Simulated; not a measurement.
Basis sets compared for In₂₀ (relaxed from a model of In20 flat piece, whose bonding it doesn't keep). Total charge 0; singlet. Geometry PBE-D4/def2-SVP. The program on 4 threads of AMD EPYC 7R13 on a shared host and a share (37 GiB) of an NVIDIA H100 80GB HBM3; times are rough, and most runs start from earlier orbitals.

Cartesian coordinates in Å:
```
In 1.989 -2.829 3.612
In 1.829 -3.631 -0.530
In 1.050 -5.409 2.008
In -0.364 -2.443 1.484
In -1.112 -5.079 -0.272
In 3.360 -1.728 1.157
In 0.949 0.043 2.704
In 1.263 -0.590 -0.693
In -1.878 -0.007 0.743
In -1.567 -2.307 -1.535
In 3.384 1.326 0.790
In 0.382 2.150 0.519
In -0.700 0.640 -2.449
In -2.562 2.674 -0.193
In -3.673 -0.120 -2.069
In 2.569 3.753 2.598
In 2.591 4.383 -0.404
In 0.276 3.571 -2.172
In -2.492 2.916 -3.366
In -5.294 2.687 -1.931
```

In the def2 sets In takes a core potential; there is no spin–orbit coupling. Single mean-field runs in def2-SVP, def2-TZVP are fitted with def2-universal-jkfit. The restricted singlet is unstable towards broken spin symmetry in Hartree–Fock (as tested in another run); at PBE-D4/def2-SVP, PBE-D4/def2-TZVP, PBE0-D4/def2-SVP, PBE0-D4/def2-TZVP this wasn't settled.

Binding counts from free atoms (In doublet) in the same basis, without a counterpoise term.

```json
{"level": "PBE-D4/def2-SVP", "functions": "520", "energy (Eh)": "-3803.6845", "HOMO (eV)": "-4.14", "LUMO (eV)": "-3.67", "binding per atom (eV)": "1.97", "wall time": "12 s"}
{"level": "PBE0-D4/def2-SVP", "functions": "520", "energy (Eh)": "-3803.5792", "HOMO (eV)": "-4.60", "LUMO (eV)": "-3.35", "binding per atom (eV)": "1.89", "wall time": "24 s"}
```

**Question.** Estimate the rows for PBE-D4/def2-TZVP (with forces), PBE0-D4/def2-TZVP.

**Answer.** 
| level | functions | energy (Eh) | HOMO (eV) | LUMO (eV) | binding per atom (eV) | wall time |
| --- | --- | --- | --- | --- | --- | --- |
| PBE-D4/def2-TZVP (with forces) | 1000 | -3803.8004 | -4.13 | -3.67 | 1.98 | 27 s |
| PBE0-D4/def2-TZVP | 1000 | -3803.6789 | -4.58 | -3.33 | 1.90 | 57 s |
